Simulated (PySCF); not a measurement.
AlMe2(acac), C₇H₁₃AlO₂.
Structure used (PBE0-D3(BJ)/def2-SVP), in Å, numbered top down from 1:
```xyz
23
C7H13AlO2 angstrom
Al     1.2061   -0.0197    0.8540
C      0.9623   -0.0606    2.7968
H     -0.0962    0.0439    3.0891
H      1.5204    0.7485    3.2983
H      1.3260   -1.0092    3.2282
C      2.9735   -0.0111    0.0108
H      2.9176   -0.1207   -1.0853
H      3.6133   -0.8275    0.3874
H      3.5122    0.9304    0.2150
O      0.1688    1.3472    0.1209
C     -0.8707    1.2479   -0.6078
C     -1.4881    2.5421   -1.0326
C     -1.4304    0.0251   -1.0086
C     -0.8882   -1.2175   -0.6434
C     -1.5272   -2.4895   -1.1031
O      0.1505   -1.3528    0.0791
H     -2.3802    2.4044   -1.6550
H     -1.7489    3.1243   -0.1355
H     -0.7387    3.1299   -1.5849
H     -2.3233    0.0401   -1.6319
H     -2.4154   -2.3205   -1.7233
H     -1.7996   -3.0896   -0.2213
H     -0.7867   -3.0757   -1.6686
```

Computed, not measured: PBE0-D3(BJ)/def2-SVP geometry optimisation, gas phase (PySCF).

(1) Which atoms are bound to Al1, and at what distances?

(2) List the angles at Al1.

(3) Describe the arrangement about Al1 in numbers.

(4) What are the other bond lengths?

(5) Give some angles away from the centre.

(6) What are the rotational constants (commonest isotopes, rigid rotor)?

Answers

(1) 4 atoms: O10 1.866 Å, O16 1.869 Å, C6 1.958 Å, C2 1.958 Å. The nearest atom not counted as bound is H9, at 2.57 Å (others tie with it).

(2) 
```json
{"angle": "C2–Al1–C6", "degrees": "122.7", "distance of the outer atoms (Å)": "3.44"}
{"angle": "C2–Al1–O10", "degrees": "109.6", "distance of the outer atoms (Å)": "3.13"}
{"angle": "C6–Al1–O16", "degrees": "109.5", "distance of the outer atoms (Å)": "3.13"}
{"angle": "C6–Al1–O10", "degrees": "109.2", "distance of the outer atoms (Å)": "3.12"}
{"angle": "C2–Al1–O16", "degrees": "109.0", "distance of the outer atoms (Å)": "3.12"}
{"angle": "O10–Al1–O16", "degrees": "92.6", "distance of the outer atoms (Å)": "2.70"}
```

(3) Angles from 92.6° to 122.7°; τ4 = (360° − α − β)/141° = 0.91 with α and β the two widest (0 for a square, 1 for a tetrahedron). Differences among atoms that C2 makes equivalent are scatter left by the optimiser.

(4) O10–C11, C14–O16 1.273 Å; C11–C12, C14–C15 1.496 Å; C11–C13, C13–C14 1.404 Å. (A selection.)

(5) Al1–O10–C11 128.4°, O10–C11–C12 115.6°, O10–C11–C13 123.8°, C12–C11–C13 120.6°, C11–C13–C14 122.9°.

(6) A = 1261, B = 961.1, C = 697.0 MHz: an asymmetric top.

Point group: C2 (every atom within 0.08 Å of its image). Charge 0, singlet. Stationary, but not proved a minimum.

The run took 1.8 min wall, 4.5 min CPU on Intel Xeon 6975P-C, 2 threads, shared host with 192 logical CPUs at a one-minute load of 83, and the process peaked at 1.1 GiB of memory. This is the geometry optimisation.

One conformer stands for the species.
